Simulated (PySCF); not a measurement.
Species: C7H6F6.
Atom-mapped SMILES: `[CH3:1]/[C:2]([F:3])=[C:4](\[CH:5]=[CH:6]\[C:7]([F:8])([F:9])[F:10])[CH:11]([F:12])[F:13]` (hydrogens: H14, H15, H16 on C1; H17 on C5; H18 on C6; H19 on C11)

Computed by this run: PBE0-D3(BJ)/def2-SVP geometry optimisation, gas phase in PySCF 2.14.0; density fitting, grid level 1; the optimiser is geomeTRIC in internal coordinates, started from a GFN2-xTB structure with every atom displaced at random (about 0.01 Å).

The end geometry, which sets the zero of energy:
```
atom  x, y, z in Å
C1     -1.7371   -2.0758   -0.5461
C2     -1.8261   -0.6887   -0.0377
F3     -3.0918   -0.3490    0.2280
C4     -0.8526    0.2219    0.1755
C5      0.5478   -0.0716   -0.0866
C6      1.5736    0.7664    0.1110
C7      2.9813    0.3796   -0.1849
F8      3.5224    1.1904   -1.1022
F9      3.7460    0.4696    0.9107
F10     3.0884   -0.8719   -0.6454
C11    -1.2338    1.5816    0.6889
F12    -0.5966    1.8446    1.8553
F13    -0.8512    2.5377   -0.1913
H14    -2.3600   -2.1734   -1.4494
H15    -2.1440   -2.7707    0.2054
H16    -0.7124   -2.3747   -0.7876
H17     0.7828   -1.0640   -0.4785
H18     1.4505    1.7775    0.5016
H19    -2.3159    1.6784    0.8569
```

Question: These geometries come from the run, each turned onto the end geometry. Order them by energy, lowest first.
A.
```
atom  x, y, z in Å
C1     -1.7197   -2.0782   -0.5333
C2     -1.8252   -0.6994    0.0001
F3     -3.0941   -0.3619    0.2531
C4     -0.8563    0.2174    0.2089
C5      0.5409   -0.0758   -0.0727
C6      1.5631    0.7741    0.0861
C7      2.9684    0.3820   -0.2170
F8      3.5079    1.2072   -1.1204
F9      3.7421    0.4440    0.8757
F10     3.0645   -0.8596   -0.7069
C11    -1.2327    1.5807    0.7138
F12    -0.5626    1.8651    1.8570
F13    -0.8809    2.5254   -0.1906
H14    -2.0306   -2.0976   -1.5914
H15    -2.4083   -2.7305    0.0222
H16    -0.7038   -2.4821   -0.4581
H17     0.7716   -1.0715   -0.4598
H18     1.4376    1.7973    0.4443
H19    -2.3105    1.6715    0.9127
```
B.
```
atom  x, y, z in Å
C1     -1.7474   -2.0818   -0.5425
C2     -1.8212   -0.7021   -0.0135
F3     -3.0894   -0.3569    0.2378
C4     -0.8456    0.2073    0.1993
C5      0.5583   -0.0711   -0.0672
C6      1.5759    0.7838    0.0941
C7      2.9845    0.3894   -0.1901
F8      3.5438    1.2296   -1.0671
F9      3.7399    0.4239    0.9164
F10     3.0822   -0.8425   -0.7048
C11    -1.2302    1.5717    0.6956
F12    -0.5540    1.8725    1.8306
F13    -0.8945    2.5099   -0.2210
H14    -2.2645   -2.1275   -1.5157
H15    -2.2860   -2.7578    0.1385
H16    -0.7203   -2.4378   -0.6665
H17     0.8015   -1.0665   -0.4462
H18     1.4452    1.8097    0.4424
H19    -2.3068    1.6544    0.9037
```
C.
```
atom  x, y, z in Å
C1     -1.7182   -2.0717   -0.5529
C2     -1.8207   -0.6907   -0.0334
F3     -3.0932   -0.3599    0.2214
C4     -0.8560    0.2251    0.1962
C5      0.5460   -0.0625   -0.0614
C6      1.5748    0.7800    0.0917
C7      2.9786    0.3665   -0.1886
F8      3.5414    1.1778   -1.0912
F9      3.7389    0.4244    0.9115
F10     3.0637   -0.8795   -0.6738
C11    -1.2461    1.5842    0.7036
F12    -0.5846    1.8692    1.8511
F13    -0.8992    2.5349   -0.1970
H14    -2.3045   -2.1489   -1.4825
H15    -2.1732   -2.7689    0.1686
H16    -0.6892   -2.3807   -0.7506
H17     0.7808   -1.0679   -0.4172
H18     1.4561    1.8116    0.4276
H19    -2.3241    1.6652    0.9006
```
D.
```
atom  x, y, z in Å
C1     -1.6801   -2.1190   -0.4959
C2     -1.8390   -0.7063    0.0037
F3     -3.1252   -0.3664    0.2807
C4     -0.8344    0.2156    0.1838
C5      0.5155   -0.0838   -0.1217
C6      1.5315    0.7691    0.0754
C7      2.9515    0.3896   -0.2627
F8      3.4968    1.2384   -1.1669
F9      3.7456    0.4335    0.8344
F10     3.0575   -0.8431   -0.7704
C11    -1.2278    1.5806    0.7312
F12    -0.5747    1.8325    1.8990
F13    -0.8482    2.5666   -0.1423
H14    -1.5702   -2.0904   -1.5714
H15    -2.6195   -2.6487   -0.2769
H16    -0.8597   -2.5892   -0.0305
H17     0.7190   -1.0428   -0.5309
H18     1.4319    1.7659    0.4879
H19    -2.2994    1.7060    0.8970
```
E.
```
atom  x, y, z in Å
C1     -1.6870   -2.0715   -0.5238
C2     -1.8313   -0.6884    0.0034
F3     -3.0996   -0.3675    0.2680
C4     -0.8689    0.2348    0.2111
C5      0.5239   -0.0612   -0.0800
C6      1.5611    0.7723    0.0738
C7      2.9542    0.3694   -0.2660
F8      3.4574    1.1375   -1.2405
F9      3.7641    0.5056    0.7910
F10     3.0406   -0.9019   -0.6741
C11    -1.2494    1.5848    0.7467
F12    -0.6157    1.8245    1.9203
F13    -0.8650    2.5610   -0.1123
H14    -1.6068   -2.0717   -1.6229
H15    -2.5745   -2.6553   -0.2470
H16    -0.7980   -2.5734   -0.1216
H17     0.7418   -1.0611   -0.4631
H18     1.4568    1.7918    0.4483
H19    -2.3324    1.6782    0.9124
```

Answer: C (0.004 eV), B (0.009 eV), A (0.015 eV), E (0.039 eV), D (0.238 eV).

In the order of the answer:

```
step  E above end (eV)  largest force (eV/Å)  rms force component (eV/Å)  rms distance from end (Å)  rms bond change (Å)  bond most changed (Å)
  12             0.004                  0.15                       0.044                      0.041                0.001           C2–F3 +0.002
  11             0.009                  0.15                       0.039                      0.068                0.001           C7–F8 -0.001
  10             0.015                  0.10                       0.032                      0.142                0.001          C1–H15 -0.002
   6             0.039                  0.06                       0.016                      0.289                0.002           C1–C2 +0.007
   0             0.238                  2.96                       0.700                      0.311                0.021          C1–H16 -0.041
```

The cost below is that of the whole optimisation. The run took 4.3 min wall, 11 min CPU on 2 threads of an AMD EPYC 7B13 (shared host), and the process peaked at 1.1 GiB of memory.
